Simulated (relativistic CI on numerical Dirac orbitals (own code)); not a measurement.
**Bk⁵¹⁺: computed level list**

Computed by Dirac-Coulomb-Breit CI, KLI orbitals optimised for each configuration, model QED (radiative potential, 1s self-energy scaled to tabulated hydrogen-like ionisation energies), unscaled Slater integrals (own radial code, finite nucleus).

Configurations in the expansion (outside the closed core [Ar] 3d10): 4s2.4p6.4d10, 4s2.4p6.4d9.4f, 4s2.4p5.4d10.4f, 4s.4p6.4d10.4f, 4s2.4p6.4d9.5s, 4s2.4p6.4d9.5p, 4s2.4p6.4d9.5d, 4s2.4p5.4d10.5s, 4p6.4d10.4f2, 4p6.4d9.4f3, 4p5.4d10.4f3, 4p6.4d9.4f2.5s, 4p6.4d9.4f2.5p, 4p6.4d9.4f2.5d. Double excitations out of closed p, d and f shells are left out; levels of such configurations are missing from the list, as are those of other unlisted configurations, and high levels can miss mixing partners. These lack a partner that the ground configuration has and come out too high: 4s2.4p5.4d10.5s.

```csv
No.,Configuration,Term,J,E (Ry),%,Lifetime (s),jj configuration (%)
1,4s2.4p6.4d10,1S,0,0.0000,100,,closed (100)
2,4s2.4p6.4d9.4f,3P°,0,22.2557,100,,4d5/2^5 4f5/2 (100)
3,4s2.4p6.4d9.4f,3P°,1,22.6309,72,9.80e-10,4d5/2^5 4f5/2 (94)
4,4s2.4p6.4d9.4f,3H°,5,23.0248,55,,4d5/2^5 4f5/2 (100)
5,4s2.4p6.4d9.4f,3D°,2,23.1223,53,1.58e-04,4d5/2^5 4f5/2 (98)
6,4s2.4p6.4d9.4f,3F°,3,23.4243,56,2.19e-03,4d5/2^5 4f5/2 (98)
7,4s2.4p6.4d9.4f,3G°,4,23.4906,50,1.44e-03,4d5/2^5 4f5/2 (100)
8,4s2.4p6.4d9.4f,3H°,6,24.3621,100,2.59e-05,4d5/2^5 4f7/2 (100)
9,4s2.4p6.4d9.4f,1D°,2,24.4803,51,2.89e-06,4d5/2^5 4f7/2 (97)
10,4s2.4p6.4d9.4f,3F°,4,24.9228,66,1.79e-05,4d5/2^5 4f7/2 (100)
11,4s2.4p6.4d9.4f,3G°,5,25.1145,81,1.40e-05,4d5/2^5 4f7/2 (100)
12,4s2.4p6.4d9.4f,3D°,3,25.1947,47,9.15e-06,4d5/2^5 4f7/2 (97)
13,4s2.4p6.4d9.4f,3D°,1,25.9820,63,1.40e-12,4d5/2^5 4f7/2 (68)
14,4s2.4p6.4d9.4f,3H°,4,28.1592,82,3.54e-07,4d3/2^3 4d5/2^6 4f5/2 (99)
15,4s2.4p6.4d9.4f,3F°,2,28.3970,49,3.40e-07,4d3/2^3 4d5/2^6 4f5/2 (98)
16,4s2.4p6.4d9.4f,3G°,3,28.9646,69,3.19e-07,4d3/2^3 4d5/2^6 4f5/2 (99)
17,4s2.4p6.4d9.4f,3D°,2,29.5391,43,3.74e-07,4d3/2^3 4d5/2^6 4f7/2 (97)
18,4s2.4p6.4d9.4f,3H°,5,29.8750,44,3.10e-07,4d3/2^3 4d5/2^6 4f7/2 (100)
19,4s2.4p6.4d9.4f,3F°,3,30.2009,40,3.18e-07,4d3/2^3 4d5/2^6 4f7/2 (99)
20,4s2.4p6.4d9.4f,3G°,4,30.3108,47,3.22e-07,4d3/2^3 4d5/2^6 4f7/2 (100)
21,4s2.4p6.4d9.4f,1P°,1,32.0227,89,9.68e-14,4d3/2^3 4d5/2^6 4f5/2 (73)
22,4s2.4p5.4d10.4f,3D,1,49.0104,100,3.75e-13,4p3/2^3 4f5/2 (100)
23,4s2.4p5.4d10.4f,3G,4,49.5171,55,3.67e-13,4p3/2^3 4f5/2 (100)
24,4s2.4p5.4d10.4f,3D,2,49.5598,61,3.68e-13,4p3/2^3 4f5/2 (93)
25,4s2.4p5.4d10.4f,3F,3,49.8668,52,3.64e-13,4p3/2^3 4f5/2 (100)
26,4s2.4p5.4d10.4f,3G,5,50.8316,100,3.70e-13,4p3/2^3 4f7/2 (100)
27,4s2.4p5.4d10.4f,1F,3,51.1916,45,3.70e-13,4p3/2^3 4f7/2 (100)
28,4s2.4p5.4d10.4f,3F,4,51.5499,70,3.61e-13,4p3/2^3 4f7/2 (100)
29,4s2.4p5.4d10.4f,1D,2,51.7060,64,3.87e-13,4p3/2^3 4f7/2 (93)
30,4s2.4p6.4d9.5s,3D,3,64.6093,100,1.66e-08,4d5/2^5 5s (100)
```

Energies count from the lowest computed level; ° marks odd parity; lifetimes are radiative, by E1, M1, E2, M2, E3 decay to levels of this space only; some are left blank where a channel outside the calculation adds to the decay or the decay crosses a small, uncertain gap. Filled j subshells are mostly left out of the jj labels.

The mean weight of the leading LS term, summed over parents, in these 30 levels is 67 %, and that of the leading jj configuration (from the same eigenvectors) 97 %, so jj coupling describes them better and the LS labels are nominal.

At this charge energies of transitions that change n are usually good to better than 1 %, and those within a shell (Δn = 0) to a few per cent.

LS names give the leading component of a level, which can be under half, so a name can repeat, a term be missing and a line seem to break the LS rules.

The calculation behind this took 1.7 s (wall time) on one thread of Intel Xeon 6975P-C (Granite Rapids). The host was shared with other jobs, which can slow a run.
